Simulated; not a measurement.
The numbers below are computed, except where a source is named.
Species: Pa3+. Configuration: [Hg] 5f2 6p5 7p1 (not the ground configuration). Level of theory: scalar-relativistic Kohn-Sham, Wu-Cohen GGA, spin-polarised, spherical densities, finite nucleus; open shells are filled with parallel spins first (spin-orbit coupling, left out, can overturn this in heavy ions); Fermi nuclear charge, rms radius 5.6995 fm (a radial shooting solver on a logarithmic mesh with Libxc functionals).

Unscreened Slater integrals over Kohn-Sham orbitals (hartree). They are taken over the spin-up orbitals.

F0(7p,7p): 0.22910
F2(7p,7p): 0.12806
F0(7p,5f): 0.28852
F2(7p,5f): 0.069772
G2(7p,5f): 0.019190
G4(7p,5f): 0.017758
F0(7p,6p): 0.28083
F2(7p,6p): 0.085161
G0(7p,6p): 0.015420
G2(7p,6p): 0.022201
F0(7p,6s): 0.28736
G1(7p,6s): 0.028300
F0(5f,5f): 0.63547
F2(5f,5f): 0.31642
F4(5f,5f): 0.20549
F6(5f,5f): 0.15029
F0(5f,6p): 0.54851
F2(5f,6p): 0.25980
G2(5f,6p): 0.18920
G4(5f,6p): 0.13811
F0(5f,6s): 0.61425
G3(5f,6s): 0.21082
F0(6p,6p): 0.50338
F2(6p,6p): 0.27731
F0(6p,6s): 0.54441
G1(6p,6s): 0.34437
F0(6s,6s): 0.60346

Derived for the open shells (J is the average intra-shell exchange parameter used in DFT+U). 5f: F4/F2 = 0.649, F6/F2 = 0.475, J = (286 F2 + 195 F4 + 250 F6)/6435 = 0.02613 hartree. 6p: J = F2/5 = 0.05546 hartree. 7p: J = F2/5 = 0.02561 hartree.

Time and hardware: the calculation behind this needed 0.36 s of wall time on one thread (processor not recorded).
